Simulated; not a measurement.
Reactions of C2H7AlOS (`[CH3][AlH][O]CS`).

Calculated with an electronic-structure code (gas phase, PBE0-D4/def2-TZVP geometries, no zero-point term in ΔE). CBS: MP2 limit from def2 TZ/QZ plus the TZ coupled-cluster correction, frozen cores. This one scheme is used for every species. DFT in def2-TZVPP. def2 core potentials past Kr. For Ge, Te outer-core shells are correlated without core-valence functions, which leaves a few kJ/mol of doubt a bond. Scalar relativity is left out up to krypton. Each species was taken in one conformer, which may not be the lowest. Close contacts that the SMILES don't draw, and that count in the energies: S···Al 2.56 Å in `[CH3][AlH][O]CS`; S···Al 2.54 Å in `[AlH2][O]CS`.

```json
{"reaction": "`[CH3][AlH][O]CS` + `S[CH2][ZnH]` → `CS[CH2][ZnH]` + `[AlH2][O]CS`", "MP2/CBS(def2) (kcal/mol)": "11.2", "PBE0-D4 (kcal/mol)": "11.2", "CCSD/CBS(def2) (kcal/mol)": "11.6"}
{"reaction": "`[CH3][AlH][O]CS` + CH₃SH → `CSCS` + `[CH3][AlH][OH]`", "MP2/CBS(def2) (kcal/mol)": "-10.1", "PBE0-D4 (kcal/mol)": "-5.2", "CCSD/CBS(def2) (kcal/mol)": "-8.2"}
{"reaction": "`[CH3][AlH][O]CS` + `C[SiH2]N` → `[CH3][AlH][NH][SiH2]C` + `OCS`", "MP2/CBS(def2) (kcal/mol)": "13.7", "PBE0-D4 (kcal/mol)": "14.8", "CCSD/CBS(def2) (kcal/mol)": "12.4"}
{"reaction": "`[CH3][AlH][O]CS` + `[NH2][Al]([OH])[OH]` → `C[NH][Al]([OH])[OH]` + `[AlH2][O]CS`", "MP2/CBS(def2) (kcal/mol)": "22.9", "PBE0-D4 (kcal/mol)": "21.1", "CCSD/CBS(def2) (kcal/mol)": "21.6"}
{"reaction": "`[CH3][AlH][O]CS` + `O[SiH3]` → `[CH3][AlH][O][SiH3]` + `OCS`", "MP2/CBS(def2) (kcal/mol)": "0.2", "PBE0-D4 (kcal/mol)": "1.9", "CCSD/CBS(def2) (kcal/mol)": "-1.7"}
{"reaction": "`[CH3][AlH][O]CS` + H₂Te → `[CH3][AlH][TeH]` + `OCS`", "MP2/CBS(def2) (kcal/mol)": "7.7", "PBE0-D4 (kcal/mol)": "9.0", "CCSD/CBS(def2) (kcal/mol)": "7.9"}
{"reaction": "`[CH3][AlH][O]CS` + GeH₄ → `[CH3][AlH][GeH3]` + `OCS`", "MP2/CBS(def2) (kcal/mol)": "34.8", "PBE0-D4 (kcal/mol)": "32.4", "CCSD/CBS(def2) (kcal/mol)": "32.1"}
{"reaction": "`[CH3][AlH][O]CS` + HCl → `[CH3][AlH][Cl]` + `OCS`", "MP2/CBS(def2) (kcal/mol)": "-1.7", "PBE0-D4 (kcal/mol)": "-0.8", "CCSD/CBS(def2) (kcal/mol)": "-2.9"}
{"reaction": "`[CH3][AlH][O]CS` + H–F → `FCS` + `[CH3][AlH][OH]`", "MP2/CBS(def2) (kcal/mol)": "5.6", "PBE0-D4 (kcal/mol)": "5.2", "CCSD/CBS(def2) (kcal/mol)": "3.1"}
```

(1) Give the CCSD(T)/CBS values in the same order. (Estimate.)

Largest T1 diagnostic: 0.014, for `S[CH2][ZnH]`.

Answers

(1) The program gave: 11.4, -7.9, 13.2, 21.8, -0.2, 8.6, 33.1, -1.6, 4.4 kcal/mol.

Wall times of runs on species here (2 to 15 atoms): PBE0-D4/def2-TZVPP single point (22 runs), 0.15 to 7.5 s each on 2 to 4 threads; PBE0-D4/def2-TZVP relaxation (22 runs), 0.65 s to 3.6 min each on 2 to 4 threads; CCSD(T)/def2-TZVPP single point (20 runs), 0.25 s to 5.4 min each on 2 to 4 threads, plus one NVIDIA H100 GPU for one of the runs; PBE0-D4/def2-TZVP vibrational analysis (21 runs), 1.2 s to 3.9 min each on 2 to 4 threads. They ran on various AMD EPYC, Arm Neoverse and Intel Xeon processors (where recorded). Some hosts and some GPUs were shared, and the program was a development build.
